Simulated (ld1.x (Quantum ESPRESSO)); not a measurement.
PBE RRKJ dataset for zinc, fully relativistic all-electron reference.

- Element: Zn
- Generator: ld1.x (Quantum ESPRESSO) 7.5
- Type: norm-conserving RRKJ (Kleinman–Bylander form)
- Functional: PBE
- Relativity: fully relativistic
- Frozen core: [Ne] 3s2
- Valence charge: 18
- Reference configuration: 3p6 3d10 4s2 4p0
- Partial waves: 3p (bound): rc 0.90 bohr; 3d (bound): rc 0.95 bohr; 4f channel at 0.15 Ry: rc 1.75 bohr; 4s (bound): rc 1.80 bohr
- Local potential: the s channel
- Core correction: a·sin(br)/r model core inside 0.40 bohr
- rho0: 0.01

Open shells are filled in proportion to 2j + 1 (rel_dist='average').

All-electron outer shells of the reference configuration (PBE, scalar-relativistic, ld1.x):

```csv
shell,level (eV),outermost node (bohr),outermost maximum (bohr)
2p,-1004.03,–,0.15
3s,-129.23,0.28,0.59
3p,-83.40,0.25,0.59
3d,-10.14,–,0.57
4s,-5.98,0.85,2.09
4p,-1.12,0.92,3.08
```

Calculated quality:

```json
{
  "Cutoffs needed": "200 Ry and 300 Ry (the cutoffs (Ry, on a coarse ladder) from which the occupation-weighted sum of valence levels, in a spherical-Bessel basis at the reference potential, stays within 10 and 1 mRy of its value at 400 Ry)",
  "Ghost test": "no extra level below or beside the all-electron valence levels (p1/2, p3/2, d3/2, d5/2, f5/2, f7/2, s tested) (spherical-Bessel basis up to 400 Ry, 20 bohr box)",
  "Largest excitation error": "-1685 meV (all-electron minus pseudo) for 3p6 3d10 4s0 4p2, out of 7 test configurations"
}
```

Generation and tests took about 6.7 s on one core of a shared server CPU.
